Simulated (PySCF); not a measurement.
Isomers of C6H12O, from PBE0-D3(BJ)/def2-TZVP geometry optimisation, gas phase in PySCF. One conformer each, no zero-point energy, no frequencies.

**Question.** Which isomer lies lowest at this level?
A. `[CH2:1]=[CH:2][O:3][CH2:4][CH2:5][CH2:6][CH3:7]` with C1–C2–O3–C4 0°, C2–O3–C4–C5 180°, O3–C4–C5–C6 179°, C4–C5–C6–C7 180°: A = 10554, B = 938.8, C = 880.9 MHz, dipole 1.08 D
B. `[OH:1][CH:2]1[CH2:3][CH2:4][CH2:5][CH2:6][CH2:7]1` with H–O1–C2–C3 -65°, O1–C2–C3–C4 -179°, C2–C3–C4–C5 -55°, C3–C4–C5–C6 55°, C4–C5–C6–C7 -55°: A = 4340, B = 2238, C = 1626 MHz, dipole 1.76 D
C. `[CH3:1][C:2](=[O:3])[CH2:4][CH:5]([CH3:6])[CH3:7]` with C1–C2–C4–C5 -165°, C2–C4–C5–C6 69°: A = 4780, B = 1504, C = 1346 MHz, dipole 2.64 D
D. `[OH:1][CH2:2][CH:3]1[CH2:4][CH2:5][CH2:6][CH2:7]1` with H–O1–C2–C3 -61°, O1–C2–C3–C4 -59°, C2–C3–C4–C5 -157°, C3–C4–C5–C6 42°, C4–C5–C6–C7 -35°, C5–C6–C7–C3 14°: A = 5551, B = 1706, C = 1417 MHz, dipole 1.67 D
E. `[CH3:1][CH2:2][CH2:3][CH2:4][CH2:5][CH:6]=[O:7]` with C1–C2–C3–C4 179°, C2–C3–C4–C5 180°, C3–C4–C5–C6 -178°, C4–C5–C6–O7 1° (hexanal): A = 9942, B = 873.9, C = 823.5 MHz, dipole 2.64 D

**Answer.** B. That is `OC1CCCCC1`, 4.0 kcal/mol below the next.

```json
{"SMILES": "OC1CCCCC1", "mapped SMILES": "[OH:1][CH:2]1[CH2:3][CH2:4][CH2:5][CH2:6][CH2:7]1", "E (Eh)": "-310.85836", "relative (kcal/mol)": "0.0", "relative (kJ/mol)": "0.0", "dipole (D)": "1.76"}
{"SMILES": "CC(=O)CC(C)C", "mapped SMILES": "[CH3:1][C:2](=[O:3])[CH2:4][CH:5]([CH3:6])[CH3:7]", "E (Eh)": "-310.85203", "relative (kcal/mol)": "4.0", "relative (kJ/mol)": "16.6", "dipole (D)": "2.64"}
{"SMILES": "OCC1CCCC1", "mapped SMILES": "[OH:1][CH2:2][CH:3]1[CH2:4][CH2:5][CH2:6][CH2:7]1", "E (Eh)": "-310.84468", "relative (kcal/mol)": "8.6", "relative (kJ/mol)": "35.9", "dipole (D)": "1.67"}
{"SMILES": "CCCCCC=O", "mapped SMILES": "[CH3:1][CH2:2][CH2:3][CH2:4][CH2:5][CH:6]=[O:7]", "E (Eh)": "-310.83896", "relative (kcal/mol)": "12.2", "relative (kJ/mol)": "50.9", "dipole (D)": "2.64"}
{"SMILES": "C=COCCCC", "mapped SMILES": "[CH2:1]=[CH:2][O:3][CH2:4][CH2:5][CH2:6][CH3:7]", "E (Eh)": "-310.81275", "relative (kcal/mol)": "28.6", "relative (kJ/mol)": "119.7", "dipole (D)": "1.08"}
```

As drawn, the lowest has an O–H bond, which the highest lacks; the highest has a C=C bond outside aromatic rings, which the lowest lacks.

Time and hardware: 5 timed runs behind this (PBE0-D3(BJ)/def2-TZVP geometry optimisation; inputs of 19 atoms) took 7.3 to 18 min of wall time each (median 11 min), on 2 threads of Intel Xeon at 2.5 GHz. The hosts were shared, so the times are rough.
